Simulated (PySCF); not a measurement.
Geometry:
```csv
atom,x (Å),y (Å),z (Å)
C1,-1.842,-1.124,0.524
N2,-1.175,0.067,0.061
C3,-1.944,1.038,-0.680
C4,0.195,0.113,0.019
C5,0.997,-0.924,0.519
C6,2.373,-0.801,0.487
C7,2.934,0.349,-0.045
N8,2.196,1.334,-0.530
C9,0.886,1.222,-0.504
H10,-2.914,-0.943,0.566
H11,-1.661,-1.986,-0.130
H12,-1.506,-1.374,1.533
H13,-3.001,0.797,-0.602
H14,-1.794,2.041,-0.271
H15,-1.671,1.051,-1.742
H16,0.558,-1.820,0.927
H17,2.999,-1.593,0.869
H18,4.005,0.494,-0.088
H19,0.357,2.068,-0.919
```

[PySCF: shielding tensors at PBE0/pcSseg-1 (GIAO); geometry from GFN2-xTB; equivalent nuclei averaged; in vacuum; one computed conformer; relativity neglected]

Shifts are taken against calculated references (same method and geometry level): 13C, 1H against TMS; 15N against NH3.

```csv
atoms,nucleus,count,Hirshfeld charge,δ (ppm)
N8,15N,1,-0.17,?
C1/C3,13C,2,-0.06,?
C5,13C,1,-0.07,?
H17,1H,1,0.05,7.27
H18,1H,1,0.04,8.34
C4,13C,1,0.04,147.0
C7,13C,1,-0.01,142.9
H16,1H,1,0.04,6.81
N2,15N,1,-0.05,61.4
C9,13C,1,-0.02,?
H19,1H,1,0.04,8.24
H10/H11/H12/H13/H14/H15,1H,6,0.05,3.10
C6,13C,1,-0.06,128.3
```

Problem. Complete the table.

Solution. 
- C9: 137.6 ppm, aromatic CH next to a ring nitrogen
- C5: 120.0 ppm, aromatic CH; it is ortho or para to a lone-pair donor and shielded by resonance
- C1/C3: 42.2 ppm, methyl carbon bonded to N; pulled downfield by the heteroatom
- N8: 362.7 ppm, pyridine-type ring nitrogen

Shifts are as computed. Against solution values, carbons near 30 ppm lie about +3 ppm off and those near 130 ppm about +5 ppm. Of 1211 compounds with measured shifts, 218 miss one by over three times the rms of a fit or turn the order of signals round; such compounds aren't used in these exercises. Experimental scales use liquid or dissolved standards, which lie at an offset from isolated NH3 (liquid NH3: subtract about 20 ppm). Unscaled 15N shifts of sp2 nitrogen come out 20 to 40 ppm too high even then.

The PBE0/pcSseg-1 NMR shielding run behind this (19 atoms in its input) took 36 s of wall time on one thread (processor not recorded).
